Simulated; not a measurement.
Results of a calculation; reference values are marked as such.
Species: O4+. Configuration: [He] 2s2. Level of theory: Dirac Kohn-Sham, Wu-Cohen GGA, spin-unpolarised, spherical densities, finite nucleus; Fermi nuclear charge, rms radius 2.6991 fm (a radial shooting solver on a logarithmic mesh with Libxc functionals).

Normalised radial functions P(r) = r R(r) (large component), r in bohr:

r,2s1/2,2p1/2,2p3/2
0.006908,0.0817,0.0011,0.0010
0.007665,0.0901,0.0013,0.0013
0.008437,0.0985,0.0016,0.0015
0.009287,0.1076,0.0019,0.0018
0.01031,0.1184,0.0023,0.0022
0.01134,0.1293,0.0028,0.0027
0.01249,0.1409,0.0034,0.0033
0.01385,0.1546,0.0041,0.0040
0.01525,0.1682,0.0049,0.0048
0.01679,0.1828,0.0059,0.0058
0.01863,0.1998,0.0073,0.0071
0.0205,0.2165,0.0087,0.0085
0.02275,0.2357,0.0106,0.0104
0.02504,0.2545,0.0127,0.0125
0.02757,0.2743,0.0152,0.0150
0.03059,0.2966,0.0185,0.0183
0.03367,0.3181,0.0221,0.0219
0.03706,0.3402,0.0264,0.0261
0.04113,0.3645,0.0320,0.0317
0.04527,0.3871,0.0381,0.0378
0.04983,0.4095,0.0454,0.0450
0.05529,0.4331,0.0547,0.0542
0.06086,0.4537,0.0648,0.0643
0.067,0.4726,0.0766,0.0761
0.07434,0.4903,0.0917,0.0911
0.08183,0.5034,0.1079,0.1073
0.09007,0.5124,0.1268,0.1261
0.09995,0.5164,0.1504,0.1496
0.11,0.5137,0.1754,0.1746
0.1211,0.5038,0.2040,0.2032
0.1344,0.4835,0.2393,0.2383
0.1479,0.4548,0.2760,0.2750
0.1641,0.4117,0.3207,0.3196
0.1807,0.3598,0.3664,0.3653
0.1989,0.2956,0.4164,0.4153
0.2207,0.2118,0.4753,0.4741
0.2429,0.1213,0.5335,0.5323
0.2674,0.0188,0.5949,0.5936
0.2967,-0.1044,0.6638,0.6625
0.3266,-0.2271,0.7284,0.7271
0.3595,-0.3559,0.7924,0.7913
0.3989,-0.4982,0.8592,0.8581
0.4391,-0.6279,0.9164,0.9154
0.4833,-0.7512,0.9670,0.9661
0.5363,-0.8718,1.0115,1.0109
0.5903,-0.9654,1.0402,1.0396
0.6498,-1.0365,1.0539,1.0535
0.721,-1.0831,1.0492,1.0491
0.7936,-1.0945,1.0253,1.0253
0.8736,-1.0745,0.9820,0.9822
0.9694,-1.0184,0.9140,0.9144
1.067,-0.9382,0.8340,0.8346
1.184,-0.8268,0.7325,0.7331
1.303,-0.7089,0.6299,0.6305
1.435,-0.5855,0.5246,0.5252
1.592,-0.4554,0.4141,0.4147
1.752,-0.3456,0.3203,0.3209
1.929,-0.2503,0.2377,0.2382
2.14,-0.1665,0.1633,0.1636
2.356,-0.1076,0.1093,0.1096
2.593,-0.0654,0.0691,0.0693
2.877,-0.0352,0.0392,0.0393
3.167,-0.0184,0.0216,0.0217

2s1/2: eigenvalue -102.54 eV, 1 radial node at r = 0.272 bohr, <r> = 0.931 bohr, 90 % of the charge inside 1.43 bohr. 2p1/2 (empty): eigenvalue -89.127 eV, 0 radial nodes, <r> = 0.853 bohr, 90 % of the charge inside 1.38 bohr. 2p3/2 (empty): eigenvalue -89.054 eV, 0 radial nodes, <r> = 0.854 bohr, 90 % of the charge inside 1.39 bohr.

The calculation behind this took 0.05 s of wall time on one thread (processor not recorded).
